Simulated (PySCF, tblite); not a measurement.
Species: C₆H₁₁FOSi.
Z-matrix (Å and degrees, GFN2-xTB geometry), rows numbered from 1:
```
C 
C   1  1.5309
C   2  1.4876  1  111.30
C   3  1.3376  2  131.39  1   106.59
F   4  1.3595  3  125.96  2     1.29
Si  4  1.8934  3   95.66  2   178.26
O   6  1.6148  4  121.03  3   105.77
C   7  1.3992  6  129.72  4    93.04
C   3  1.5140  2  125.51  1   -72.52
H   1  1.0876  2  110.16  3   -59.94
H   1  1.0876  2  110.25  3  -179.78
H   1  1.0875  2  110.59  3    60.12
H   2  1.0940  1  109.12  3  -120.37
H   2  1.0923  1  109.45  3   121.00
H   6  1.4604  4  115.29  3  -113.30
H   8  1.0919  7  110.91  6    52.46
H   8  1.0916  7  110.57  6   -68.28
H   8  1.0901  7  107.81  6   172.20
H   9  1.0876  3  112.33  2   -59.54
H   9  1.0870  3  112.97  2    62.71
```

Method: PBE0/pcSseg-1 in PySCF (dipole) on a GFN2-xTB geometry, gas phase.

Masses are those of the commonest isotopes; rigid-rotor values at the optimised geometry. The values belong to one conformer with, in the numbering `[CH3:1][CH2:2][C:3]1=[C:4]([F:5])[Si@H:6]([O:7][CH3:8])[CH2:9]1`, C1–C2–C3–C4 107°, C4–Si6–O7–C8 93°.

Task: Give the principal moments of inertia and the rotational constants in MHz.

Result: Ia = 216.84, Ib = 656.63, Ic = 740.07 u·Å²; 505379 MHz·u·Å²/I gives A = 2331, B = 769.7, C = 682.9 MHz.

Task: What kind of rotor is it?

Result: An asymmetric top; Ray's κ = -0.895.

Task: Is it planar, by Δ = Ic − Ia − Ib?

Result: Not planar: Δ = Ic − Ia − Ib = -133.41 u·Å². For a rigid frame Δ = −2 Σ m c², so Σ m c² = 66.70 u·Å² lies off the ab plane: 18.64 from hydrogen and 48.06 from heavier atoms. The atom farthest from that plane is 1.97 Å away.

Task: List the rotational levels J(Ka,Kc) to J = 2 (cm⁻¹).

Result: Above 0(0,0):
J = 1: 1(0,1) 0.0485, 1(1,1) 0.1005, 1(1,0) 0.1034
J = 2: 2(0,2) 0.1452, 2(1,2) 0.1945, 2(1,1) 0.2032, 2(2,1) 0.3594, 2(2,0) 0.3595
The levels of one J sum to (2J + 1)J(J + 1)(A + B + C)/3.

Task: Which lines would a microwave search look for?

Result: The dipole components are |μa| = 1.10 D, |μb| = 0.93 D, |μc| = 0.14 D. Intensities carry the squares of the components, which stand as 1.00 : 0.71 : 0.02 (a : b : c). Some lines, for components of 0.1 D or more:

```json
{"type": "a", "branch": "Q", "J(Ka,Kc)": "4(1,3) ← 4(1,4)", "MHz": "867", "lower level (cm⁻¹)": "0.523"}
{"type": "a", "branch": "R", "J(Ka,Kc)": "4(0,4) ← 3(0,3)", "MHz": "5775", "lower level (cm⁻¹)": "0.290"}
{"type": "a", "branch": "R", "J(Ka,Kc)": "5(0,5) ← 4(0,4)", "MHz": "7194", "lower level (cm⁻¹)": "0.483"}
{"type": "b", "branch": "R", "J(Ka,Kc)": "2(2,0) ← 1(1,1)", "MHz": "7765", "lower level (cm⁻¹)": "0.101"}
{"type": "b", "branch": "Q", "J(Ka,Kc)": "4(3,1) ← 4(2,2)", "MHz": "7982", "lower level (cm⁻¹)": "0.700"}
{"type": "b", "branch": "R", "J(Ka,Kc)": "5(1,5) ← 4(0,4)", "MHz": "8245", "lower level (cm⁻¹)": "0.483"}
{"type": "b", "branch": "R", "J(Ka,Kc)": "3(2,2) ← 2(1,1)", "MHz": "9041", "lower level (cm⁻¹)": "0.203"}
{"type": "c", "branch": "R", "J(Ka,Kc)": "4(2,3) ← 3(1,3)", "MHz": "10883", "lower level (cm⁻¹)": "0.335"}
{"type": "b", "branch": "Q", "J(Ka,Kc)": "5(4,2) ← 5(3,3)", "MHz": "11221", "lower level (cm⁻¹)": "1.209"}
{"type": "c", "branch": "R", "J(Ka,Kc)": "4(3,1) ← 3(2,1)", "MHz": "13824", "lower level (cm⁻¹)": "0.505"}
{"type": "c", "branch": "R", "J(Ka,Kc)": "5(3,2) ← 4(2,2)", "MHz": "15258", "lower level (cm⁻¹)": "0.700"}
```

Task: Estimate the classical rotational partition function at 50 K, 100 K and 200 K.

Result: Point group C1, symmetry number σ = 1; q = (√π/σ)·√((kT/h)³/(ABC)), k/h = 20836.6 MHz/K: 53900 at 50 K, 152000 at 100 K, 431000 at 200 K.

Its GFN2-xTB frequencies are all real (lowest 32 cm⁻¹). Constants of a rigid frame at the computed geometry: no zero-point averaging, no centrifugal distortion. A rigid rotor knows nothing of internal rotation, which can split or shift real lines.

Wall time with 20 atoms in the input: PBE0/pcSseg-1 NMR shielding in PySCF, 72 s, on one thread of Arm Neoverse N1. The hosts were shared with other jobs, which can slow a run.
